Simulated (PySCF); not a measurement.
CH7Si2, SMILES [SiH2]C[SiH3] (connectivity only; charge and spin as stated), charge +1, multiplicity 1. Atoms are numbered in the order given.

```xyz
10

Si     0.1691     1.5746     0.0000
C     -0.8601     0.1152     0.0000
Si     0.2214    -1.5368     0.0000
H      0.6647     2.1647     1.2639
H      0.6647     2.1647    -1.2639
H     -1.4788     0.0441    -0.9111
H     -1.4788     0.0441     0.9111
H     -0.7945    -2.6174     0.0000
H      1.0580    -1.5101    -1.2281
H      1.0580    -1.5101     1.2281
```
Charge +1, spin multiplicity 1.

Geometry: PBE0-D3(BJ)/def2-SVP. The spin state was assumed, not searched. The isomer is the one that the SMILES or the coordinates give; other isomers of the formula were not compared.

All values below come from M06-2X/def2-TZVPD in PySCF.

Mulliken values depend strongly on the basis, most of all with diffuse functions as here. ESP charges are fitted to the potential on shells at 1.4 to 2.0 van der Waals radii. Atomic charges (e):

```json
[
 {"atom": "Si1", "IAO": "1.08", "ESP fit": "0.90", "meta-Löwdin": "0.96", "Mulliken": "0.55"},
 {"atom": "C2", "IAO": "-0.86", "ESP fit": "-0.83", "meta-Löwdin": "-0.69", "Mulliken": "-0.77"},
 {"atom": "Si3", "IAO": "0.68", "ESP fit": "0.35", "meta-Löwdin": "0.55", "Mulliken": "0.19"},
 {"atom": "H4", "IAO": "-0.04", "ESP fit": "-0.01", "meta-Löwdin": "-0.01", "Mulliken": "0.09"},
 {"atom": "H5", "IAO": "-0.04", "ESP fit": "-0.01", "meta-Löwdin": "-0.01", "Mulliken": "0.09"},
 {"atom": "H6", "IAO": "0.22", "ESP fit": "0.30", "meta-Löwdin": "0.19", "Mulliken": "0.37"},
 {"atom": "H7", "IAO": "0.22", "ESP fit": "0.30", "meta-Löwdin": "0.19", "Mulliken": "0.37"},
 {"atom": "H8", "IAO": "-0.06", "ESP fit": "0.03", "meta-Löwdin": "-0.03", "Mulliken": "0.04"},
 {"atom": "H9", "IAO": "-0.10", "ESP fit": "-0.01", "meta-Löwdin": "-0.07", "Mulliken": "0.03"},
 {"atom": "H10", "IAO": "-0.10", "ESP fit": "-0.01", "meta-Löwdin": "-0.07", "Mulliken": "0.03"}
]
```
